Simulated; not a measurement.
Isomers of C2H6BrNSi, relaxed with PBE0-D4/def2-TZVP; electronic energies, one conformer each and not always the lowest. Functionals use def2-TZVPP; CBS adds triple-zeta CCSD(T) − MP2 to the MP2 limit of def2-TZVPP and def2-QZVPP.

Outer-core shells of Br are correlated without core-valence functions. Scalar relativity is left out up to krypton. Spin–orbit coupling is left out.

Q: Order them by energy at frozen-core CCSD(T)/CBS, lowest first. (Estimate.)
A. `C=C(Br)N[SiH3]`
B. `CN(C)[Si]Br`
C. `C[Si]1(Br)CN1`

A: B (0.0 kcal/mol), C (1.9 kcal/mol), A (30.0 kcal/mol).

Q: How do r2SCAN-D4, B3LYP-D4, HF/CBS(def2), B3LYP place them (kcal/mol, against `CN(C)[Si]Br`)? (An estimate is asked.)

A: the program gave:
```csv
isomer,r2SCAN-D4,B3LYP-D4,HF/CBS(def2),B3LYP
`C[Si]1(Br)CN1`,-1.3,5.2,2.7,4.5
`C=C(Br)N[SiH3]`,28.1,29.6,26.2,29.3
```

B3LYP here is the variant with VWN-RPA as its local correlation; programs differ in this.

Wall times of runs on species here (11 atoms): PBE0-D4/def2-TZVPP single point (3 runs), 3.6 to 4.9 s each; CCSD(T)/def2-TZVPP single point (3 runs), 4.4 to 6.3 min each. They ran on 4 threads of Arm Neoverse V1 or Arm Neoverse V2. The hosts were shared, and the program was a development build.
